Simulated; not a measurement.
The curium ion Cm89+, 7 electrons, occupied as [He] 2s2 2p3.

Method: Dirac Kohn-Sham, PBE, spin-unpolarised, spherical densities, finite nucleus; open shells fill j = l - 1/2 first; Fermi nuclear charge, rms radius 5.8153 fm; computed with a radial shooting solver on a logarithmic mesh with Libxc functionals.

Energy parts (eV):
| part | energy |
|---|---|
| total | -462052.81 |
| kinetic | 643086.51 |
| electron-nucleus | -1119197.98 |
| Hartree | 18201.53 |
| exchange-correlation | -4142.87 |

Orbitals (lengths in bohr, moments of r in powers of bohr; r(90%) holds 90 % of the orbital's charge):
[
 {"orbital": "1s1/2", "occ.": "2", "eigenvalue (eV)": "-139581.0", "<r^2>": "0.0002309", "r(90%)": "0.0238"},
 {"orbital": "2s1/2", "occ.": "2", "eigenvalue (eV)": "-34481.01", "<r^2>": "0.003226", "r(90%)": "0.0818"},
 {"orbital": "2p1/2", "occ.": "2", "eigenvalue (eV)": "-33975.52", "<r^2>": "0.002174", "r(90%)": "0.0702"},
 {"orbital": "2p3/2", "occ.": "1", "eigenvalue (eV)": "-28939.07", "<r^2>": "0.003222", "r(90%)": "0.0834"}
]

The highest occupied level is 2p3/2 at -28939 eV. The electron density at the nucleus is 8.301e+06 e/bohr^3. For comparison, the ionisation energy in NIST's Atomic Spectra Database is 29100 eV (theoretical). In exact Kohn-Sham theory the highest level is minus the ionisation energy, but local and semilocal functionals leave it too shallow, through self-interaction and a potential that decays too fast; potentials with the right tail come closer.

Beside tabulated values, note that spin-unpolarised runs miss the spin-polarisation part of the exchange energy of open shells.

Time and hardware: the calculation behind this took 0.03 s on one thread (processor not recorded).
